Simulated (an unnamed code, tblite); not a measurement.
Forces on GeH2Me(NMeEt) (C4H13GeN) at its B3LYP-D4/def2-SVP geometry. Total charge 0; singlet.

The xTB rows come from tblite.

GFN1-xTB (tblite), largest force 1.03 eV/Å:

```xyz
19
positions Å, forces eV/Å
Ge    0.231   -0.793    1.250    0.740   -0.551    0.371
H     1.043   -2.004    0.703   -0.279    0.583    0.330
H     1.116   -0.017    2.251   -0.416   -0.447   -0.576
C    -1.415   -1.454    2.087    0.166    0.007   -0.016
H    -1.979   -2.099    1.396    0.064    0.156    0.232
H    -2.052   -0.608    2.385    0.069   -0.253   -0.032
H    -1.167   -2.046    2.981   -0.196    0.142   -0.195
N    -0.227    0.439   -0.056    0.100    0.295    0.298
C    -1.230    0.086   -1.039   -0.526   -0.012   -0.880
C     0.774    1.393   -0.509   -0.051    0.618   -0.245
C     1.783    0.868   -1.539    0.169   -0.237   -0.290
H    -1.699    1.000   -1.453    0.224   -0.267    0.158
H    -0.851   -0.501   -1.903   -0.007    0.194    0.381
H    -2.037   -0.505   -0.576    0.235    0.107    0.031
H     0.248    2.271   -0.934    0.154   -0.302    0.011
H     1.322    1.767    0.373   -0.047   -0.172   -0.084
H     2.492    1.660   -1.832   -0.309   -0.211    0.199
H     2.366    0.026   -1.131   -0.185    0.214   -0.029
H     1.283    0.515   -2.455    0.096    0.136    0.337
```

GFN2-xTB (tblite), largest force 0.51 eV/Å:

```
Ge 0.339 0.142 -0.203
H -0.109 0.297 0.191
H -0.229 -0.234 -0.392
C -0.313 -0.148 0.184
H 0.173 0.243 0.322
H 0.202 -0.381 -0.089
H -0.177 0.244 -0.354
N 0.224 -0.063 0.157
C -0.246 0.022 -0.374
C -0.134 0.265 -0.101
C 0.255 -0.171 -0.296
H 0.236 -0.238 0.183
H -0.012 0.211 0.368
H 0.381 0.193 -0.010
H 0.082 -0.302 0.020
H -0.145 -0.292 -0.165
H -0.350 -0.275 0.193
H -0.288 0.313 -0.043
H 0.111 0.173 0.409
```

r2SCAN-D4/def2-TZVP (unnamed code), largest force 0.31 eV/Å:

```
Ge -0.080 0.030 -0.074
H -0.054 0.075 0.033
H -0.060 -0.046 -0.090
C -0.133 -0.034 0.033
H 0.169 0.179 0.196
H 0.183 -0.234 -0.080
H -0.060 0.171 -0.256
N -0.028 0.004 0.200
C -0.153 -0.104 -0.243
C 0.086 0.194 0.002
C 0.112 -0.108 -0.151
H 0.150 -0.193 0.132
H -0.060 0.132 0.216
H 0.231 0.153 -0.072
H 0.081 -0.222 0.082
H -0.136 -0.130 -0.189
H -0.199 -0.195 0.091
H -0.163 0.221 -0.083
H 0.113 0.106 0.253
```

Wall times with 19 atoms in the input: r2SCAN-D4/def2-TZVP single point in the unnamed code, 8.5 s on 4 threads, on Arm Neoverse V2. The times give a sense of scale. The hosts were shared, so the times are rough. The unnamed code was a development build.
